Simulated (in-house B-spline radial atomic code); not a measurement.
Ionising Cf VI (Cf5+) with different functionals

Computed with a radial B-spline atomic code at the basis-set limit: scalar-relativistic (spin-free X2C) Hamiltonian, Fermi nucleus of rms radius 5.84348 fm, spin-polarised at highest spin, spherical fractional occupations for the functionals, the average over the highest-spin determinants for Hartree-Fock. The ionisation energy is the difference of two self-consistent energies, [Rn] 5f7 → [Rn] 5f6, without Breit or QED terms; ε is the level of the shell that loses the electron (its least bound occupied spin orbital). There is no spin-orbit coupling in this Hamiltonian.

Hybrids are left out here: with spherical fractional occupations of an open shell their exact exchange keeps a self-interaction that integer-occupation calculations don't have.

| method | rung | ΔSCF (eV) | -ε(5f) (eV) |
| --- | --- | --- | --- |
| Hartree-Fock | Hartree-Fock | 75.55 | 77.96 |
| LDA VWN5 | LDA | 77.19 | 68.11 |
| LDA PW92 | LDA | 77.18 | 68.09 |
| LDA exchange-only | LDA | 75.53 | 66.48 |
| PBE | GGA | 77.06 | 67.97 |
| PBEsol | GGA | 77.06 | 67.97 |
| BLYP | GGA | 76.70 | 67.62 |
| RPBE | GGA | 77.03 | 67.94 |
| PW91 | GGA | 77.11 | 68.03 |
| BP86 | GGA | 77.08 | 68.00 |
| AM05 | GGA | 77.06 | 67.97 |
| OLYP | GGA | 77.67 | 68.55 |
| TPSS | meta-GGA | 77.06 | 67.98 |
| SCAN | meta-GGA | ? | ? |
| r2SCAN | meta-GGA | 77.63 | 68.57 |
| M06-L | meta-GGA | 77.63 | 68.55 |
| revTPSS | meta-GGA | ? | ? |

What does SCAN give?

ΔSCF 77.15 eV, and -ε(5f) = 68.09 eV.

What does revTPSS give?

ΔSCF 77.06 eV, and -ε(5f) = 67.97 eV.

How do they compare with the NIST value?

NIST lists 75 eV ± 2 (tabulated theory, ground level to ground level). Errors run from +0.53 to +2.67 eV; all lie within about twice that uncertainty, so the table can't rank the methods. Hartree-Fock also lacks correlation.

Cost: 17 timed runs behind this took 0.54 to 6.2 s of wall time each (median 0.63 s), on one thread (processor not recorded).
